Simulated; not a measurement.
Reactions of CH7BrO2Si2, SMILES `CO[Si](O)([SiH3])Br`.

Program: an electronic-structure code. Geometries: PBE0-D4/def2-TZVP. ΔE: electronic, gas phase. CCSD(T)/CBS adds triple-zeta CCSD(T) − MP2 to the extrapolated MP2 energy (def2 sets, frozen cores). def2 core potentials past Kr. For Br, Cd, I outer-core shells are correlated without core-valence functions, which leaves a few kJ/mol of doubt a bond. Scalar relativity is left out up to krypton. Each species was taken in one conformer, which may not be the lowest.

```json
{"reaction": "`CO[Si](O)([SiH3])Br` + `COB(O)O` → `COB(O)O[SiH3]` + `CO[SiH](O)Br`", "CCSD(T)/CBS(def2) (kJ/mol)": "-79"}
{"reaction": "`CO[Si](O)([SiH3])Br` + `Cl[SiH2]I` → `[SiH3][SiH2]I` + `CO[Si](O)(Cl)Br`", "CCSD(T)/CBS(def2) (kJ/mol)": "-17"}
{"reaction": "`CO[Si](O)([SiH3])Br` + `OCCCF` → `O[Si](O)([SiH3])Br` + `COCCCF`", "CCSD(T)/CBS(def2) (kJ/mol)": "?"}
{"reaction": "`CO[Si](O)([SiH3])Br` + `[OH][Cd][Cl]` → `[SiH3][O][Cd][Cl]` + `CO[SiH](O)Br`", "CCSD(T)/CBS(def2) (kJ/mol)": "-108"}
{"reaction": "`CO[Si](O)([SiH3])Br` + `C[Si](F)(F)C=O` → `CO[Si](C)(O)Br` + `O=C[Si](F)(F)[SiH3]`", "CCSD(T)/CBS(def2) (kJ/mol)": "?"}
{"reaction": "`CO[Si](O)([SiH3])Br` + `C[SiH2]CC=S` → `[SiH3][SiH2]CC=S` + `CO[Si](C)(O)Br`", "CCSD(T)/CBS(def2) (kJ/mol)": "-19"}
```

Task: Fill in the missing values. (Best estimate.)

Result: the program gave: `CO[Si](O)([SiH3])Br` + `OCCCF` → `O[Si](O)([SiH3])Br` + `COCCCF`: -14.6 kJ/mol; `CO[Si](O)([SiH3])Br` + `C[Si](F)(F)C=O` → `CO[Si](C)(O)Br` + `O=C[Si](F)(F)[SiH3]`: +6.8 kJ/mol.

Largest T1 diagnostic: 0.016, for `[SiH3][SiH2]CC=S`.

Wall times of runs on species here (4 to 15 atoms): PBE0-D4/def2-TZVP relaxation (17 runs), 9.5 to 85 s each on 2 to 8 threads, plus one NVIDIA H100 GPU for 5 of the runs; PBE0-D4/def2-TZVP vibrational analysis (8 runs), 22 s to 3.1 min each on 2 to 8 threads. They ran on various AMD EPYC, Arm Neoverse and Intel Xeon processors (where recorded). Some hosts and some GPUs were shared, so the times are rough. The program was a development build.
